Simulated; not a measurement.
Energy profile

The step: SnCl₄ ([Cl][Sn]([Cl])([Cl])[Cl]) + C₂H₇N (CNC) → C₂H₆Cl₃NSn ([CH3][N]([CH3])[Sn]([Cl])([Cl])[Cl]) + HCl; bonds formed: Cl2–H6; dative contacts that become bonds: Sn1–N7; bonds broken: Sn1–Cl2, H6–N7 (atoms numbered as in the saddle structure below).

Sn1  (-0.863, -0.610, 1.428)
Cl2  (2.585, -1.393, 0.431)
Cl3  (-1.112, -2.876, 1.340)
Cl4  (0.120, 0.119, 3.354)
Cl5  (-2.949, 0.360, 1.260)
H6  (1.412, -0.630, 0.040)
N7  (0.215, 0.044, -0.199)
C8  (0.491, 1.479, -0.181)
C9  (-0.320, -0.417, -1.479)
H10  (-0.411, 2.077, -0.350)
H11  (0.938, 1.761, 0.774)
H12  (1.213, 1.703, -0.971)
H13  (-0.460, -1.499, -1.456)
H14  (-1.269, 0.068, -1.730)
H15  (0.409, -0.188, -2.261)
(Å)

Electronic energies by CCSD(T) at an estimated basis limit (MP2 extrapolated from triple and quadruple zeta, plus CCSD(T) − MP2 in triple zeta), on PBE0-D4/def2-TZVP structures; C2H7Cl4NSn, singlet; no counterpoise correction. Program: an electronic-structure code. Basis: def2-TZVPP and def2-QZVPP. Cores are frozen in the correlated methods. Filled d shells of the heavier atoms are correlated. Core potentials replace the inner electrons of the atoms past krypton. The def2 sets are not built for correlating such inner shells, so the correlated values are less sure here. Extrapolation: Hartree–Fock as exp(−7.88 √X), correlation as X^−2.97.

Question: Give the profile in kcal/mol, counted from the separated reactants. (To be estimated.)

Answer: Computed:
| point | kcal/mol |
| --- | --- |
| separated: SnCl4 (linked as [Cl][Sn]([Cl])([Cl])[Cl]; Sn1, Cl2, Cl3, Cl4, Cl5; singlet) + C2H7N (linked as [CH3][NH][CH3]; H6, N7, C8, C9, H10, H11, H12, H13, H14, H15; singlet) | 0.00 |
| start structure | -18.49 |
| saddle | 8.38 |
| end structure | 7.66 |
| separated: C2H6Cl3NSn (linked as [CH3][N]([CH3])[Sn]([Cl])([Cl])[Cl]; Sn1, Cl3, Cl4, Cl5, N7, C8, C9, H10, H11, H12, H13, H14, H15; singlet) + HCl (Cl2, H6; singlet) | 15.13 |

T1 diagnostic: at most 0.012.

The step is the kind of exchange with an N–H group that builds nitride films in atomic layer and chemical vapour deposition.

For scale, one of the runs: CCSD(T)/def2-TZVPP, 409 basis functions, launched by `dft run in.yaml --threads 4 --pin off --events-out ev --progress --plain --max-ram 66560MiB --backend cuda --devices 0, --max-vram 37GiB`. The run took 28 s on 4 CPU threads of an AMD EPYC 7R13 and a share of one NVIDIA H100 (shared host), with 0.89 GiB of host memory at its peak.
